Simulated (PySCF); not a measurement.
**Sg⁹⁷⁺: ionisation energy**

Sg⁹⁷⁺ [He] 2s2 2p5 [2p1/2^2 2p3/2^3, M_J = 3/2] → Sg⁹⁸⁺ [He] 2s2 2p4 [2p1/2^2 2p3/2^2, M_J = 2], as a difference of total energies. Computed with PySCF 2.14 in an even-tempered Gaussian basis (16 s from 110 bohr⁻², ratio 2.4; 14 p from 140 bohr⁻², ratio 2.4; 5 d from 470 bohr⁻², ratio 2.6; 4 f from 710 bohr⁻², ratio 2.6), with the two-component X2C-1e Hamiltonian. Correlated levels: nothing frozen; the 26 highest virtual spinors dropped. "Screened" scales the spin-orbit matrix elements by Boettger's factors to mimic the two-electron term; Breit and QED terms are absent.

```json
{"method": "GHF (spin-free)", "ionisation energy (eV)": "36970.6"}
{"method": "GMP2 (spin-free)", "ionisation energy (eV)": "36972.7"}
{"method": "GHF (screened spin-orbit)", "ionisation energy (eV)": "35041.1"}
{"method": "GMP2 (screened spin-orbit)", "ionisation energy (eV)": "35043.0"}
```

For this ion Breit and QED terms and the two-electron picture change, all absent here, outweigh the correlation shift from GHF to GMP2.

The spin-free rows relax to the high-spin LS determinant and lack the spin-orbit shift.

The labels give the starting determinants; with spin-orbit coupling the two ends relaxed to ⟨J²⟩ = 3.75, ⟨L²⟩ = 2.15, ⟨S²⟩ = 0.90 and ⟨J²⟩ = 6.00, ⟨L²⟩ = 3.42, ⟨S²⟩ = 1.44.

For comparison: 35000 ± 400 eV (theoretical estimate listed by NIST; NIST Atomic Spectra Database, ionization energies).
